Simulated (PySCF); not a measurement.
**Property card for 2,4-dimethyl-1-pentene (`C=C(C)CC(C)C`)**

2,4-dimethyl-1-pentene, C₇H₁₄.
SMILES with atom numbers: `[CH2:1]=[C:2]([CH3:3])[CH2:4][CH:5]([CH3:6])[CH3:7]` (hydrogens: H8, H9 on C1; H10, H11, H12 on C3; H13, H14 on C4; H15 on C5; H16, H17, H18 on C6; H19, H20, H21 on C7)

From GFN2-xTB geometry:

```yaml
Point_group_of_the_GFN2-xTB_geometry: C1
Rotational_constants_A_B_C_of_the_GFN2-xTB_geometry: 4.228, 1.555, 1.444 GHz
```

**PBE0/def2-SVPD ground state and vertical TDDFT (core frozen in the response) (PySCF)**

```yaml
Dipole_moment: 0.57 D
HOMO_energy: -7.06 eV
LUMO_energy: 0.46 eV
HOMO–LUMO_gap: 7.52 eV
Lowest_singlet_excitation: 6.69 eV (185 nm, f = 0.017)
Strongest_line_among_the_6_lowest_singlet_transitions: S2 at 7.03 eV (176 nm, f = 0.284)
Lowest_triplet_excitation_Tamm–Dancoff: 4.38 eV
Static_isotropic_polarisability: 85.9 au
Electronic_spatial_extent_⟨r²⟩_about_the_centre_of_nuclear_charge: 987 bohr²
```

From PBE0/pcSseg-1 ground state and GIAO shieldings, non-relativistic (PySCF):

```yaml
Lowest_Hirshfeld_atomic_charge: -0.12 e on C1/C3/C6/C7
Highest_Hirshfeld_atomic_charge: +0.04 e on H8, H9, H10, H11, H12, H13, H14, H16, H17, H18, H19, H20
13C_chemical_shifts_computed_TMS_as_zero_by_class: 154.0 (C2), 118.7 (C1), 52.7 (C4), 29.2 (C5), 24.6 (C3), 24.2 (C6/C7) ppm
1H_chemical_shifts_computed_TMS_as_zero_by_class: 5.10 (H9), 5.02 (H8), 1.91 (H13/H14), 1.80 (H10/H11/H12), 1.57 (H15), 0.92 (H16/H17/H18/H19/H20/H21) ppm
Mayer_bond_orders_between_heavy_atoms: C1–C2 1.98, C2–C3 1.04, C2–C4 1.04, C4–C5 0.99, C5–C6 1.05, C5–C7 1.02
```

Monoisotopic mass from the formula: 98.1096 u.

With B = h/(8π²I), that is 505.379 GHz u Å² over I, the principal moments of inertia are 119.5, 324.9 and 349.9 u Å² (most abundant isotopes). S1 lies 0.83 eV below the HOMO–LUMO gap; its leading configuration is HOMO→LUMO+1, weight 0.78. The vertical singlet–triplet gap S1 − T1 is 2.31 eV (TDDFT singlet less Tamm–Dancoff triplet; S1: HOMO→LUMO+1, weight 0.78; T1: HOMO→LUMO, weight 0.86). The dipole equals about 1.9 × 10⁻³⁰ C·m (1 D = 3.33564 × 10⁻³⁰ C·m). No computed singlet falls in the visible range (750 to 380 nm, 1.65 to 3.26 eV); S1 lies 3.43 eV above its blue end.

Isolated species at its GFN2-xTB geometry (one conformer only). NMR classes are plain means over equivalent atoms (diastereotopic ones count apart unless rotation or inversion swaps them), as if these changed places fast; in this geometry the members of some classes differ.

Shape of the structure used: `[CH2:1]=[C:2]([CH3:3])[CH2:4][CH:5]([CH3:6])[CH3:7]`: C1–C2–C4–C5 113°, C2–C4–C5–C6 177°.

Wall-clock times with 21 atoms in the input: PBE0/pcSseg-1 NMR shielding, 53 s; TDDFT PBE0/def2-SVPD, 74 s. They ran on one thread of Intel Xeon Platinum 8259CL. This isn't a like-for-like benchmark. The hosts were shared with other jobs, which can slow a run.
